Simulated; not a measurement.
Reactions of C2H4AlN, SMILES `[CH3][AlH][C]#N`.

Calculated with an electronic-structure code (gas phase, PBE0-D4/def2-TZVP geometries, no zero-point term in ΔE). CBS: MP2 limit from def2 TZ/QZ plus the TZ coupled-cluster correction, frozen cores. This one scheme is used for every species. def2 core potentials past Kr. For Br, I, Sn outer-core shells are correlated without core-valence functions, which leaves a few kJ/mol of doubt a bond. Scalar relativity is left out up to krypton. One conformer a species, not always the lowest.

Task: Order these by ΔE at CCSD(T)/CBS, lowest first. (An estimate is asked.)
A. `[CH3][AlH][C]#N` + `OC1=NCN1` → `CN1CN=C1O` + `N#[C][AlH2]`
B. `[CH3][AlH][C]#N` + `NC(F)[SiH3]` → `N#CC(N)(F)[SiH3]` + `[CH3][AlH2]`
C. `[CH3][AlH][C]#N` + HI → `[CH3][AlH][I]` + `C#N`
D. `[CH3][AlH][C]#N` + `N[Si]1(F)C=N1` → `[CH3][Al]([F])[C]#N` + `N[SiH]1C=N1`
E. `[CH3][AlH][C]#N` + HBr → `[CH3][AlH][Br]` + `C#N`
F. `[CH3][AlH][C]#N` + `CBN` → `CB[NH][AlH][CH3]` + `C#N`
G. `[CH3][AlH][C]#N` + `O=[CH][SnH3]` → `[CH3][AlH][SnH3]` + `N#CC=O`
H. `[CH3][AlH][C]#N` + `OBO` → `N#COBO` + `[CH3][AlH2]`

Result: E (-96.5 kJ/mol), C (-88.0 kJ/mol), D (-53.2 kJ/mol), F (-3.5 kJ/mol), G (+30.3 kJ/mol), A (+68.3 kJ/mol), B (+110.5 kJ/mol), H (+186.0 kJ/mol).

Largest T1 diagnostic: 0.016, for `O=[CH][SnH3]`.

Wall times of runs on species here (2 to 14 atoms): PBE0-D4/def2-TZVP relaxation (22 runs), 1.3 s to 1.7 min each; PBE0-D4/def2-TZVP vibrational analysis (20 runs), 3.5 s to 5.1 min each. They ran on 2 to 4 threads of various AMD EPYC and Arm Neoverse processors (where recorded). Some hosts were shared, and the program was a development build.
